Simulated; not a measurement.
Results of a calculation; reference values are marked as such.
Removal energies from the radon ion Rn3+, [Hg] 6p3, by Delta-SCF beside the eigenvalue of the level emptied. Level of theory: scalar-relativistic Kohn-Sham, r2SCAN, spin-polarised, spherical densities, finite nucleus; meta-GGA in the generalised Kohn-Sham scheme; Fermi nuclear charge, rms radius of each element as measured or else 0.836 A^(1/3) + 0.57 fm (a radial shooting solver on a logarithmic mesh with Libxc functionals). Open shells are filled with parallel spins first.

| removed from | final configuration | Delta-SCF (eV) | -eigenvalue (eV) |
|---|---|---|---|
| 6p | [Hg] 6p2 | 41.034 | 36.183 |
| 6s | [Xe] 4f14 5d10 6s1 6p3 | 54.496 | 49.481 |
| 5d | [Xe] 4f14 5d9 6s2 6p3 | 86.425 | 78.126 |
| 5p | [Kr] 4d10 4f14 5s2 5p5 5d10 6s2 6p3 | 171.14 | 161.78 |

Time and hardware: 5 timed runs behind this took 0.35 to 0.36 s of wall time each (median 0.35 s), on one thread (processor not recorded).
